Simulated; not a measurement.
Total energies of RuCp2 (C10H10Ru) from the program at PBE-D4/def2-TZVP, gas phase (1 Eh = 27.2114 eV = 2625.5 kJ/mol). The reference geometry is relaxed at PBE-D4/def2-SVP.

```
atom    x (Å)    y (Å)    z (Å)
 Ru1  -0.0001  -0.0001  -0.0002
  C2   1.0559  -1.6165  -1.0136
  C3   1.5267  -1.5179   0.3453
  C4   2.1064  -0.2100   0.5221
  C5   1.9938   0.4998  -0.7275
  C6   1.3445  -0.3695  -1.6766
  H7   0.5744  -2.4915  -1.4672
  H8   1.4664  -2.3048   1.1072
  H9   2.5646   0.1731   1.4422
 H10   2.3513   1.5178  -0.9252
 H11   1.1212  -0.1290  -2.7233
 C12  -1.5514   1.4844  -0.3801
 C13  -1.0603   1.6421   0.9659
 C14  -1.3226   0.4188   1.6820
 C15  -1.9758  -0.4949   0.7785
 C16  -2.1172   0.1636  -0.4960
 H17  -1.5132   2.2412  -1.1733
 H18  -0.5828   2.5400   1.3771
 H19  -1.0796   0.2226   2.7335
 H20  -2.3172  -1.5086   1.0217
 H21  -2.5850  -0.2610  -1.3927
```

```csv
state,geometry,energy (Eh)
charge 0 singlet,reference,-481.74751
charge 1 doublet,reference,-481.47684
charge -1 doublet,reference,-481.69195
charge 0 triplet,relaxed at PBE-D4/def2-SVP,-481.64753
free Ru atom (quintet),–,-94.81719
free C atom (triplet),–,-37.79597
free H atom (doublet),–,-0.49962
```

In the def2 sets Ru takes a core potential; there is no spin–orbit coupling.

(1) Work out the vertical ionisation energy to the doublet.

(2) Work out the vertical electron affinity, to the doublet.

(3) Give the fundamental gap IE − EA, the Mulliken electronegativity (IE + EA)/2 and the hardness (IE − EA)/2.

(4) Which of the charge 0 states is lowest, and how far above it are the others?

(5) What is the binding energy per atom against free atoms?

(1) E(charge 1 doublet) − E(charge 0 singlet) = -481.47684 − (-481.74751) = 0.27067 Eh = 7.37 eV. For comparison, −ε of the highest occupied level is 4.64 eV at this level, 2.73 eV less.

(2) E(charge 0 singlet) − E(charge -1 doublet) = -481.74751 − (-481.69195) = -0.05556 Eh = -1.51 eV; negative, so the extra electron isn't bound. The basis lacks diffuse functions, which makes affinities too small.

(3) From the values in Eh: IE − EA = 0.27067 − (-0.05556) = 0.32623 Eh = 8.88 eV; (IE + EA)/2 = 2.93 eV; (IE − EA)/2 = 4.44 eV. The HOMO–LUMO gap of the same run is 3.92 eV, 4.96 eV smaller than the fundamental gap.

(4) The singlet. triplet: -481.64753 − (-481.74751) = 0.09998 Eh = 262.5 kJ/mol. A quintet, which d6 allows, wasn't run and may lie lower.

(5) Atoms: 1 × (-94.81719) + 10 × (-37.79597) + 10 × (-0.49962) = -477.77309 Eh. Binding: -477.77309 − (-481.74751) = 3.97442 Eh = 108.15 eV, or 5.15 eV for each of 21 atoms (no zero-point energy, no counterpoise term).

At PBE-D4/def2-TZVP the highest occupied level of the charge -1 doublet lies above zero (up to 3.30 eV). By energy differences it is unbound by 1.51 eV (vertical, to the charge 0 singlet, at PBE-D4/def2-TZVP) and held by the finite basis. At PBE-D4/def2-TZVP the gap within one spin of the charge -1 doublet nearly closes, so an electron or hole may be smeared out by delocalisation error.

Timing: 4 timed runs behind this (PBE-D4/def2-TZVP single point; inputs of 21 atoms) took 9.5 to 71 s of wall time each, on 4 threads of Intel Xeon Platinum 8488C. Launch command: `dft run in.yaml --threads 4 --pin off --events-out ev --progress --plain --max-ram 9574MiB`. The hosts were shared, so the times are rough. The program was a development build.
